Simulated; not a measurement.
ZrCp2Cl2 (C10H10Cl2Zr). Charge 0, multiplicity 1. Geometry PBE-D4/def2-SVP, basis def2-TZVP.

| atom | x (Å) | y (Å) | z (Å) |
| --- | --- | --- | --- |
| Zr1 | -0.191 | 0.061 | 0.666 |
| C2 | -0.652 | 0.909 | -1.668 |
| C3 | -0.668 | 2.050 | -0.819 |
| C4 | -1.803 | 1.941 | 0.045 |
| C5 | -2.475 | 0.731 | -0.264 |
| C6 | -1.753 | 0.074 | -1.306 |
| H7 | 0.076 | 0.707 | -2.463 |
| H8 | 0.060 | 2.871 | -0.822 |
| H9 | -2.079 | 2.649 | 0.834 |
| H10 | -3.363 | 0.339 | 0.246 |
| H11 | -2.017 | -0.888 | -1.765 |
| C12 | 1.148 | -1.508 | -0.775 |
| C13 | 0.960 | -2.196 | 0.454 |
| C14 | 1.665 | -1.486 | 1.471 |
| C15 | 2.313 | -0.373 | 0.864 |
| C16 | 1.982 | -0.370 | -0.520 |
| H17 | 0.740 | -1.807 | -1.749 |
| H18 | 0.350 | -3.094 | 0.604 |
| H19 | 1.681 | -1.738 | 2.539 |
| H20 | 2.919 | 0.378 | 1.382 |
| H21 | 2.332 | 0.358 | -1.262 |
| Cl22 | 0.454 | 1.714 | 2.319 |
| Cl23 | -1.680 | -1.322 | 1.989 |

| run | HOMO (eV) | LUMO (eV) |
| --- | --- | --- |
| A | -6.13 | -2.55 |
| B | -5.93 | -2.67 |
| C | -6.72 | -2.03 |
| D | -6.94 | -1.84 |
| E | -5.86 | -2.57 |

In the def2 sets Zr takes a core potential; there is no spin–orbit coupling. B3LYP takes the VWN-RPA correlation.

The runs used B3LYP, PBE, PBE0, r2SCAN, revPBE. Estimate which is which.

A r2SCAN (0 % exact exchange); B PBE (0 % exact exchange); C B3LYP (20 % exact exchange); D PBE0 (25 % exact exchange); E revPBE (0 % exact exchange). Exact exchange lowers occupied and raises empty levels; among semilocal functionals meta-GGAs tend to open the gap a little, and such runs are hard to tell apart. The gap grows from 3.26 eV (PBE) to 5.10 eV (PBE0).

Timing: 5 timed runs behind this (inputs of 23 atoms) took 13 to 28 s of wall time each (median 25 s), on 4 threads of Arm Neoverse V2. For example: PBE-D4/def2-TZVP single point, 16 s. Launch command: `dft run in.yaml --threads 4 --pin off --events-out ev --progress --plain --max-ram 6963MiB`. The hosts were shared, and the program was a development build.
